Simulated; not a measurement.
Species: Pu. Configuration: [Hg] 5f6 6p5.5 7s2 6d0.5 (fractional occupations, a model configuration).

All-electron calculation, Dirac Kohn-Sham, LDA (Slater exchange, Perdew-Wang correlation), spin-unpolarised, spherical densities, point nucleus; open shells are shared between the two j in proportion to 2j + 1. Program: a radial shooting solver on a logarithmic mesh with Libxc functionals.

Energy parts (eV):
total: -807547.90
kinetic: 1003227.02
electron-nucleus: -2097978.88
Hartree: 300361.54
exchange-correlation: -13157.58

Orbitals (lengths in bohr, moments of r in powers of bohr):
| orbital | occ. | eigenvalue (eV) | <r> |
|---|---|---|---|
| 1s1/2 | 2 | -122015.0 | 0.01321 |
| 2s1/2 | 2 | -22974.65 | 0.05465 |
| 2p1/2 | 2 | -22167.79 | 0.04413 |
| 2p3/2 | 4 | -17907.11 | 0.05465 |
| 3s1/2 | 2 | -5838.535 | 0.1425 |
| 3p1/2 | 2 | -5472.229 | 0.1337 |
| 3p3/2 | 4 | -4484.964 | 0.1526 |
| 3d3/2 | 4 | -3910.293 | 0.1314 |
| 3d5/2 | 6 | -3712.425 | 0.1369 |
| 4s1/2 | 2 | -1504.977 | 0.3091 |
| 4p1/2 | 2 | -1339.153 | 0.3070 |
| 4p3/2 | 4 | -1078.691 | 0.3443 |
| 4d3/2 | 4 | -816.2705 | 0.3400 |
| 4d5/2 | 6 | -768.7297 | 0.3510 |
| 4f5/2 | 6 | -423.1003 | 0.3380 |
| 4f7/2 | 8 | -410.4770 | 0.3434 |
| 5s1/2 | 2 | -337.1640 | 0.6393 |
| 5p1/2 | 2 | -271.6497 | 0.6634 |
| 5p3/2 | 4 | -207.9801 | 0.7436 |
| 5d3/2 | 4 | -112.4519 | 0.8281 |
| 5d5/2 | 6 | -103.0050 | 0.8564 |
| 5f5/2 | 2.57143 | -3.7748 | 1.382 |
| 5f7/2 | 3.42857 | -2.7392 | 1.444 |
| 6s1/2 | 2 | -50.1985 | 1.415 |
| 6p1/2 | 1.83333 | -31.2518 | 1.586 |
| 6p3/2 | 3.66667 | -21.1622 | 1.845 |
| 6d3/2 | 0.2 | -2.2588 | 3.229 |
| 6d5/2 | 0.3 | -1.7818 | 3.499 |
| 7s1/2 | 2 | -4.3389 | 3.988 |

The highest occupied level is 6d5/2 at -1.782 eV. The density falls to 0.001 e/bohr^3 at r = 5.27 bohr. Summed over all electrons, <r^2> = 99.54 bohr^2, which gives a Langevin (diamagnetic) susceptibility term of -78.8 x 10^-6 cm^3/mol.

Cost: the run behind this took 0.25 s of wall time on one thread of Arm Neoverse V2. The host was shared with other jobs.
